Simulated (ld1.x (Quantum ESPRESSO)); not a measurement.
**Building the ultrasoft potential for Ru (Z = 44) (PBE, scalar-relativistic).**

```json
{
  "Element": "Ru (Z = 44)",
  "Generator": "ld1.x (Quantum ESPRESSO) 7.5",
  "Type": "ultrasoft",
  "Functional": "PBE",
  "Relativity": "scalar-relativistic",
  "Frozen core": "[Ar] 3d10",
  "Valence charge": "16",
  "Reference configuration": "4s2 4p6 4d7 5s0 5p0 (charge +1)",
  "Partial waves": "4s (bound): rcut 1.95, rcutus 2.10 bohr; 5s (bound, empty): rcut 1.95, rcutus 2.10 bohr; 4p (bound): rcut 1.55, rcutus 1.75 bohr; 5p (bound, empty): rcut 1.55, rcutus 1.75 bohr; 4d (bound): rcut 1.25, rcutus 1.40 bohr; 4d channel at -0.15 Ry: rcut 1.25, rcutus 1.40 bohr",
  "Local potential": "all-electron potential smoothed inside 1.40 bohr (lloc = -1)",
  "Core correction": "a·sin(br)/r model core, default radius (core density twice the valence density)",
  "Augmentation charge": "PSQ, inside the norm-conserving radii"
}
```

All-electron outer shells of the reference configuration (PBE, scalar-relativistic, ld1.x):

```tsv
shell	level (eV)	outermost node (bohr)	outermost maximum (bohr)
3d	-280.42	–	0.30
4s	-83.77	0.48	0.92
4p	-53.85	0.49	0.98
4d	-12.54	0.48	1.21
5s	-10.50	1.23	2.59
5p	-6.12	1.40	3.33
```

(1) Is the overlap operator S = 1 + Σ q|β⟩⟨β| positive definite (Bessel basis up to 400 Ry)?

Answers

(1) No: its lowest eigenvalue is -0.081, in the p channel, so the generalised eigenproblem breaks down once the basis is large enough.

Test run stopped at test 1 of 7 (negative rho).

The ghost test of this file was not conclusive. Its overlap operator is not positive definite in a basis up to 400 Ry (lowest eigenvalue s -0.01, p -0.08), so the file is unfit for use: the generalised eigenproblem breaks down once the basis is large enough, and its test numbers describe a broken file.

Time and hardware: the run behind this took 2.2 s of wall time on one thread (processor not recorded).
